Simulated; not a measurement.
Reactions of C2H7AsSi (`C=C[SiH2][AsH2]`).

Calculated with an electronic-structure code (gas phase, PBE0-D4/def2-TZVP geometries, no zero-point term in ΔE). CCSD(T)/CBS adds triple-zeta CCSD(T) − MP2 to the extrapolated MP2 energy (def2 sets, frozen cores). This one scheme is used for every species. def2 core potentials past Kr. For As, In outer-core shells are correlated without core-valence functions, which leaves a few kJ/mol of doubt a bond. Scalar relativity is left out up to krypton. Each species was taken in one conformer, which may not be the lowest.

(1) Order these by ΔE at CCSD(T)/CBS, lowest first. (Estimate.)
A. `C=C[SiH2][AsH2]` + `C[SiH2]C(F)S` → `C[SiH2][SiH2][AsH2]` + `C=CC(F)S`
B. `C=C[SiH2][AsH2]` + NH₃ → `C=C[SiH2]N` + `[AsH3]`
C. `C=C[SiH2][AsH2]` + `[AlH2][SH]` → `C=C[SiH2][S][AlH2]` + `[AsH3]`
D. `C=C[SiH2][AsH2]` + `CNC[SiH2]Cl` → `CNC[AsH2]` + `C=C[SiH2][SiH2]Cl`
E. `C=C[SiH2][AsH2]` + `[SiH3][O][InH2]` → `C=C[SiH2]O[SiH3]` + `[AsH2][InH2]`
F. `C=C[SiH2][AsH2]` + `O[SiH3]` → `[SiH3]O[AsH2]` + `C=C[SiH3]`
G. `C=C[SiH2][AsH2]` + H₂ → `[AsH3]` + `C=C[SiH3]`
H. `C=C[SiH2][AsH2]` + `O=C([SiH3])[SiH](F)F` → `O=C([SiH3])[AsH2]` + `C=C[SiH2][SiH](F)F`

Largest T1 diagnostic: 0.015, for `[SiH3][O][InH2]`.

Results:

(1) E (-89.3 kJ/mol), C (-35.3 kJ/mol), B (-13.3 kJ/mol), A (+3.6 kJ/mol), G (+14.7 kJ/mol), H (+34.9 kJ/mol), D (+53.4 kJ/mol), F (+63.2 kJ/mol).

Wall-clock times of runs on species here (2 to 13 atoms): PBE0-D4/def2-TZVP relaxation (22 runs), 0.15 s to 1.7 min each on 2 to 4 threads, plus one NVIDIA H100 GPU for one of the runs; PBE0-D4/def2-TZVP vibrational analysis (13 runs), 0.15 s to 5.3 min each on 2 to 4 threads. They ran on various AMD EPYC, Arm Neoverse and Intel Xeon processors (where recorded). Some hosts and some GPUs were shared, and the program was a development build.
